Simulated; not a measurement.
## Molecular dynamics of H₆NSe, charge +1

Input file:

```yaml
crystal:
  periodic: [false, false, false]
  atoms:
    - { symbol: "N", position_ang: [0.014634, 0.233962, -1.295222] }
    - { symbol: H, position_ang: [-0.464596, 1.144111, -1.412164] }
    - { symbol: H, position_ang: [0.162684, 0.018451, -0.228022] }
    - { symbol: H, position_ang: [0.934523, 0.272917, -1.769418] }
    - { symbol: H, position_ang: [-0.55903, -0.509384, -1.731385] }
    - { symbol: Se, position_ang: [0.616163, -0.436926, 1.89778] }
    - { symbol: H, position_ang: [-0.199196, 0.672695, 2.458179] }
    - { symbol: H, position_ang: [-0.505182, -1.395925, 2.080351] }
total_charge: 1
basis:
  gaussian: { orbitals: def2-SVP }
hamiltonian:
  xc: pbe
  dispersion: d4
md:
  timestep: 0.5
  n_steps: 150
  ensemble: nve
  temperature: 700.0
  initial_velocities: maxwell_boltzmann
  seed: 162136
scf:
  lower_state_search: "off"
```

Command:

```bash
$ dft run input.yaml --threads 1 --pin off --max-ram 2048MiB --backend cpu --events-out ev --progress --plain --runs-dir out
```

It starts from a relaxed structure.

Output, in part (step lines, the closing report, with atoms numbered from 0):

```
md step     0: t =     0.00 fs  T =   700.0 K  F+E_penalty+E_count = -66909.95481866 eV  E_kin = 0.542892 eV  conserved = -66909.41192666 eV  (17 SCF iters)
[... lines left out ...]
Total energy: -66909.69053306 eV, -2458.8857740730 hartree
Atom 0 at     0.012896     0.220454    -1.300358 Å, force    -0.428536     0.453173    -1.277131 eV/Å
Atom 1 at    -0.242044     1.217043    -1.418463 Å, force     0.075108     0.166741     0.331165 eV/Å
Atom 2 at     0.224484    -0.006584    -0.296300 Å, force    -0.072855    -0.086904     1.229975 eV/Å
Atom 3 at     0.924231     0.104880    -1.809534 Å, force    -0.826734    -0.487300    -0.250239 eV/Å
Atom 4 at    -0.848798    -0.307145    -1.622841 Å, force     1.234551    -0.031378    -0.086199 eV/Å
Atom 5 at     0.619353    -0.432348     1.901833 Å, force    -0.531677     1.792296     0.425805 eV/Å
Atom 6 at    -0.565278     0.510214     2.336589 Å, force     1.233842    -0.666840    -0.369375 eV/Å
Atom 7 at    -0.349186    -1.486514     1.961903 Å, force    -0.683699    -1.139788    -0.004002 eV/Å
Dipole moment:    -0.550645     0.398284    -1.871522 e Å
```

The steps, from the saved trajectory:

```json
{"time (fs)": "0.0", "T (K)": "700", "potential energy less start (eV)": "0.000", "conserved less start (meV/atom)": "0.00"}
{"time (fs)": "2.5", "T (K)": "340", "potential energy less start (eV)": "0.282", "conserved less start (meV/atom)": "0.36"}
{"time (fs)": "5.0", "T (K)": "196", "potential energy less start (eV)": "0.393", "conserved less start (meV/atom)": "0.34"}
{"time (fs)": "7.5", "T (K)": "393", "potential energy less start (eV)": "0.240", "conserved less start (meV/atom)": "0.22"}
{"time (fs)": "10.0", "T (K)": "455", "potential energy less start (eV)": "0.192", "conserved less start (meV/atom)": "0.23"}
{"time (fs)": "12.5", "T (K)": "428", "potential energy less start (eV)": "0.213", "conserved less start (meV/atom)": "0.24"}
{"time (fs)": "15.0", "T (K)": "308", "potential energy less start (eV)": "0.306", "conserved less start (meV/atom)": "0.22"}
{"time (fs)": "17.5", "T (K)": "173", "potential energy less start (eV)": "0.412", "conserved less start (meV/atom)": "0.44"}
{"time (fs)": "20.0", "T (K)": "514", "potential energy less start (eV)": "0.145", "conserved less start (meV/atom)": "0.11"}
{"time (fs)": "22.5", "T (K)": "446", "potential energy less start (eV)": "0.199", "conserved less start (meV/atom)": "0.18"}
{"time (fs)": "25.0", "T (K)": "139", "potential energy less start (eV)": "0.438", "conserved less start (meV/atom)": "0.40"}
{"time (fs)": "27.5", "T (K)": "292", "potential energy less start (eV)": "0.318", "conserved less start (meV/atom)": "0.25"}
{"time (fs)": "30.0", "T (K)": "431", "potential energy less start (eV)": "0.210", "conserved less start (meV/atom)": "0.15"}
{"time (fs)": "32.5", "T (K)": "322", "potential energy less start (eV)": "0.296", "conserved less start (meV/atom)": "0.33"}
{"time (fs)": "35.0", "T (K)": "360", "potential energy less start (eV)": "0.265", "conserved less start (meV/atom)": "0.17"}
{"time (fs)": "37.5", "T (K)": "211", "potential energy less start (eV)": "0.382", "conserved less start (meV/atom)": "0.35"}
{"time (fs)": "40.0", "T (K)": "316", "potential energy less start (eV)": "0.300", "conserved less start (meV/atom)": "0.27"}
{"time (fs)": "42.5", "T (K)": "477", "potential energy less start (eV)": "0.174", "conserved less start (meV/atom)": "0.13"}
{"time (fs)": "45.0", "T (K)": "239", "potential energy less start (eV)": "0.360", "conserved less start (meV/atom)": "0.28"}
{"time (fs)": "47.5", "T (K)": "194", "potential energy less start (eV)": "0.396", "conserved less start (meV/atom)": "0.39"}
{"time (fs)": "50.0", "T (K)": "541", "potential energy less start (eV)": "0.124", "conserved less start (meV/atom)": "0.06"}
{"time (fs)": "52.5", "T (K)": "371", "potential energy less start (eV)": "0.257", "conserved less start (meV/atom)": "0.31"}
{"time (fs)": "55.0", "T (K)": "276", "potential energy less start (eV)": "0.331", "conserved less start (meV/atom)": "0.26"}
{"time (fs)": "57.5", "T (K)": "271", "potential energy less start (eV)": "0.335", "conserved less start (meV/atom)": "0.28"}
{"time (fs)": "60.0", "T (K)": "347", "potential energy less start (eV)": "0.276", "conserved less start (meV/atom)": "0.26"}
{"time (fs)": "62.5", "T (K)": "499", "potential energy less start (eV)": "0.157", "conserved less start (meV/atom)": "0.21"}
{"time (fs)": "65.0", "T (K)": "449", "potential energy less start (eV)": "0.195", "conserved less start (meV/atom)": "0.14"}
{"time (fs)": "67.5", "T (K)": "163", "potential energy less start (eV)": "0.420", "conserved less start (meV/atom)": "0.45"}
{"time (fs)": "70.0", "T (K)": "412", "potential energy less start (eV)": "0.225", "conserved less start (meV/atom)": "0.18"}
{"time (fs)": "72.5", "T (K)": "524", "potential energy less start (eV)": "0.138", "conserved less start (meV/atom)": "0.18"}
{"time (fs)": "75.0", "T (K)": "362", "potential energy less start (eV)": "0.264", "conserved less start (meV/atom)": "0.28"}
```

All steps were run. The conserved energy stayed within 0.46 meV per atom of its start (net change 0.28 meV per atom), so the integration is sound. The temperature averaged 0.51 of the 700 K drawn at the start: a run that starts near a minimum puts about half its kinetic energy into the potential. A run of 0.075 ps of so small a system gives no equilibrium averages. Limits of this set-up: the dipole of an ion depends on the origin.

The same pairs are bonded in the first frame and the last. Pairs count as bonded within 1.25 times the sum of covalent radii (0.12 Å more for H–H).

Last frame:

```xyz
8
Properties=species:S:1:pos:R:3
N 0.013 0.221 -1.300
H -0.242 1.217 -1.419
H 0.225 -0.007 -0.296
H 0.924 0.105 -1.810
H -0.849 -0.307 -1.623
Se 0.619 -0.432 1.902
H -0.565 0.510 2.337
H -0.349 -1.486 1.962
```

Run time: 2.9 min on 1 thread of Arm Neoverse V1 (shared host), peak memory 0.096 GiB.
